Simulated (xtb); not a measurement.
xtb input (GFN2-xTB):

```bash
xtb mol.xyz --gfn 2 --ohess tight --chrg 0 --uhf 1
```
mol.xyz:
```
16

C     -1.66088728     0.28619458     0.24855023
C     -1.23682323    -1.06105632    -0.14974854
C      0.27937055    -0.98198023    -0.43523738
C      0.75115990     0.18274416     0.37788664
C     -0.46639762     1.14689504     0.21347549
N      1.95680655     0.71112741    -0.06174247
H     -2.44301862     0.68454450    -0.34486491
H     -1.39899415    -1.80751991     0.66403195
H     -1.79211018    -1.46710751    -0.99018380
H      0.39308723    -0.77609209    -1.48828273
H      0.73717694    -1.93377361    -0.22803192
H      0.75772330    -0.12591689     1.44743098
H     -0.43720758     1.98179369     0.98265951
H     -0.41225675     1.69066993    -0.75760512
H      2.21937262     1.46937016     0.52774158
H      2.71635177     0.03800376     0.09898047
```

Output:

```
-----------------------------------------------------------
     |                   =====================                   |
     |                           x T B                           |
     |                   =====================                   |
     |                         S. Grimme                         |
     |          Mulliken Center for Theoretical Chemistry        |
     |                    University of Bonn                     |
      -----------------------------------------------------------

   xtb is free software: you can redistribute it and/or modify it under
   the terms of the GNU Lesser General Public License as published by
   the Free Software Foundation, either version 3 of the License, or
   (at your option) any later version.

   xtb is distributed in the hope that it will be useful,
   but WITHOUT ANY WARRANTY; without even the implied warranty of
   MERCHANTABILITY or FITNESS FOR A PARTICULAR PURPOSE.  See the
   GNU Lesser General Public License for more details.

   Cite this work as:
   * C. Bannwarth, E. Caldeweyher, S. Ehlert, A. Hansen, P. Pracht,
     J. Seibert, S. Spicher, S. Grimme, WIREs Comput. Mol. Sci., 2020, 11,
     e01493. DOI: 10.1002/wcms.1493

   for GFN2-xTB:
   * C. Bannwarth, S. Ehlert and S. Grimme., J. Chem. Theory Comput., 2019,
     15, 1652-1671. DOI: 10.1021/acs.jctc.8b01176
   for GFN1-xTB:
   * S. Grimme, C. Bannwarth, P. Shushkov, J. Chem. Theory Comput., 2017,
     13, 1989-2009. DOI: 10.1021/acs.jctc.7b00118
   for GFN0-xTB:
   * P. Pracht, E. Caldeweyher, S. Ehlert, S. Grimme, ChemRxiv, 2019, preprint.
     DOI: 10.26434/chemrxiv.8326202.v1
   for GFN-FF:
   * S. Spicher and S. Grimme, Angew. Chem. Int. Ed., 2020, 59, 15665-15673.
     DOI: 10.1002/anie.202004239

   for ALPB and GBSA implicit solvation:
   * S. Ehlert, M. Stahn, S. Spicher, S. Grimme, J. Chem. Theory Comput.,
     2021, 17, 4250-4261. DOI: 10.1021/acs.jctc.1c00471

   for ddCOSMO and CPCM-X implicit solvation:
   * M. Stahn, S. Ehlert, S. Grimme, J. Phys. Chem. A,
     2023, XX, XXXX-XXXX. DOI: 10.1021/acs.jpca.3c04382

   for DFT-D4:
   * E. Caldeweyher, C. Bannwarth and S. Grimme, J. Chem. Phys., 2017,
     147, 034112. DOI: 10.1063/1.4993215
   * E. Caldeweyher, S. Ehlert, A. Hansen, H. Neugebauer, S. Spicher,
     C. Bannwarth and S. Grimme, J. Chem. Phys., 2019, 150, 154122.
     DOI: 10.1063/1.5090222
   * E. Caldeweyher, J.-M. Mewes, S. Ehlert and S. Grimme, Phys. Chem. Chem. Phys.
     2020, 22, 8499-8512. DOI: 10.1039/D0CP00502A

   for sTDA-xTB:
   * S. Grimme and C. Bannwarth, J. Chem. Phys., 2016, 145, 054103.
     DOI: 10.1063/1.4959605

   in the mass-spec context:
   * V. Asgeirsson, C. Bauer and S. Grimme, Chem. Sci., 2017, 8, 4879.
[...]

   Z      Z             #   av. dist./Å        max./Å        min./Å
   1 H    6 C           8     1.0936018     1.1062112     1.0727735
   6 C    6 C           5     1.5122362     1.5376316     1.4774697
   1 H    7 N           2     1.0146035     1.0146467     1.0145604
   6 C    7 N           1     1.4528469     1.4528469     1.4528469

           -------------------------------------------------
          |               Frequency Printout                |
           -------------------------------------------------
 projected vibrational frequencies (cm⁻¹)
eigval :       -0.00    -0.00    -0.00     0.00     0.00     0.00
eigval :      135.79   167.61   251.39   290.38   338.52   446.54
eigval :      540.13   650.51   820.82   888.12   903.48   944.38
eigval :      979.85   981.23  1015.70  1057.41  1069.16  1094.29
eigval :     1131.87  1161.04  1193.79  1207.43  1254.65  1271.45
eigval :     1295.14  1304.53  1335.66  1347.50  1454.88  1464.71
eigval :     1487.25  1559.47  2779.49  2828.46  2846.02  2923.90
eigval :     2925.36  2994.72  3003.60  3144.14  3385.93  3414.57
 reduced masses (amu)
   1: 10.36   2:  9.98   3:  9.62   4: 10.89   5:  9.91   6: 11.16   7:  8.01   8:  5.98
   9:  1.63  10:  3.10  11:  9.13  12:  7.97  13: 10.04  14:  9.36  15:  5.15  16:  7.98
  17:  4.63  18:  4.29  19:  5.96  20:  7.21  21:  6.02  22:  5.33  23:  2.21  24:  2.77
  25:  8.44  26:  6.25  27:  5.27  28:  4.40  29:  6.47  30:  4.23  31:  5.09  32:  6.61
  33:  6.34  34:  5.33  35:  1.86  36:  1.83  37:  2.03  38:  2.12  39:  1.71  40:  1.82
  41:  1.84  42:  1.60  43:  1.60  44:  2.00  45:  1.49  46:  1.83  47:  1.50  48:  2.08
 IR intensities (km·mol⁻¹)
   1:  0.40   2:  0.14   3:  0.37   4:  0.07   5:  0.34   6:  0.06   7:  1.03   8:  2.08
   9: 42.64  10: 23.65  11:  5.08  12: 11.60  13:  0.33  14:  0.43  15:  1.72  16:  0.84
  17: 29.70  18: 78.29  19: 12.72  20:  0.78  21: 14.79  22:  2.48  23:  0.44  24:  0.52
  25:  5.62  26: 28.13  27: 12.54  28:  0.70  29:  6.39  30:  2.98  31:  2.33  32: 17.64
  33: 23.76  34: 29.87  35:  2.66  36:  1.36  37:  1.14  38: 26.15  39:106.43  40: 47.97
  41: 36.66  42: 62.09  43: 40.91  44: 55.89  45: 36.30  46: 53.67  47: 12.71  48: 10.03
 Raman intensities (Ä⁴*amu⁻¹)
   1:  0.00   2:  0.00   3:  0.00   4:  0.00   5:  0.00   6:  0.00   7:  0.00   8:  0.00
   9:  0.00  10:  0.00  11:  0.00  12:  0.00  13:  0.00  14:  0.00  15:  0.00  16:  0.00
  17:  0.00  18:  0.00  19:  0.00  20:  0.00  21:  0.00  22:  0.00  23:  0.00  24:  0.00
  25:  0.00  26:  0.00  27:  0.00  28:  0.00  29:  0.00  30:  0.00  31:  0.00  32:  0.00
  33:  0.00  34:  0.00  35:  0.00  36:  0.00  37:  0.00  38:  0.00  39:  0.00  40:  0.00
  41:  0.00  42:  0.00  43:  0.00  44:  0.00  45:  0.00  46:  0.00  47:  0.00  48:  0.00
 output can be read by thermo (or use thermo option).
 writing <g98.out> molden fake output.
 recommended (thermochemical) frequency scaling factor: 1.0
           -------------------------------------------------
          |             Thermodynamic Functions             |
           -------------------------------------------------

c1  symmetry found (for desy threshold:  0.10E+00) used in thermo

          ...................................................
          :                      SETUP                      :
          :.................................................:
          :  # frequencies                          42      :
          :  # imaginary freq.                       0      :
          :  linear?                             false      :
          :  only rotor calc.                    false      :
          :  symmetry                               c1      :
          :  rotational number                       1      :
          :  scaling factor                  1.0000000      :
          :  rotor cutoff                   50.0000000 cm⁻¹ :
Note: The following floating-point exceptions are signalling: IEEE_UNDERFLOW_FLAG IEEE_DENORMAL
normal termination of xtb
          :  imag. cutoff                  -20.0000000 cm⁻¹ :
          :.................................................:

    mode    ω/cm⁻¹     T·S(HO)/kcal·mol⁻¹    T·S(FR)/kcal·mol⁻¹   T·S(vib)
   ------------------------------------------------------------------------
       1    135.79    -0.85339 ( 98.20%)    -0.76033 (  1.80%)    -0.85171
       2    167.61    -0.73407 ( 99.21%)    -0.69801 (  0.79%)    -0.73379
       3    251.39    -0.51306 ( 99.84%)    -0.57799 (  0.16%)    -0.51316
       4    290.38    -0.43880 ( 99.91%)    -0.53530 (  0.09%)    -0.43888
   ------------------------------------------------------------------------

   temp. (K)  partition function   enthalpy   heat capacity  entropy
                                   cal/mol     cal/K/mol   cal/K/mol   J/K/mol
 298.15  VIB   12.8                 2358.211     18.519     12.963
         ROT  0.124E+06              888.752      2.981     26.283
         INT  0.158E+07             3246.963     21.500     39.247
         TR   0.747E+27             1481.254      4.968     39.185
         TOT                        4728.2170    26.4683    78.4321   328.1598

       T/K    H(0)-H(T)+PV         H(T)/Eh          T*S/Eh         G(T)/Eh
   ------------------------------------------------------------------------
    298.15    0.753489E-02    0.147166E+00    0.372656E-01    0.109900E+00
   ------------------------------------------------------------------------

         :::::::::::::::::::::::::::::::::::::::::::::::::::::
         ::                  THERMODYNAMIC                  ::
         :::::::::::::::::::::::::::::::::::::::::::::::::::::
         :: total free energy         -18.535347188460 Eh   ::
         ::.................................................::
         :: total energy              -18.645247378377 Eh   ::
         :: zero point energy           0.139630901383 Eh   ::
         :: G(RRHO) w/o ZPVE           -0.029730711466 Eh   ::
         :: G(RRHO) contrib.            0.109900189917 Eh   ::
         :::::::::::::::::::::::::::::::::::::::::::::::::::::

optimized geometry written to: xtbopt.xyz

           -------------------------------------------------
          | TOTAL ENERGY              -18.645247378377 Eh   |
          | TOTAL ENTHALPY            -18.498081583614 Eh   |
          | TOTAL FREE ENERGY         -18.535347188460 Eh   |
          | GRADIENT NORM               0.000314034418 Eh/α |
          | HOMO-LUMO GAP               8.833165929868 eV   |
           -------------------------------------------------

------------------------------------------------------------------------
------------------------------------------------------------------------
 total:
 SCF:
 ANC optimizer:
 analytical hessian:
```
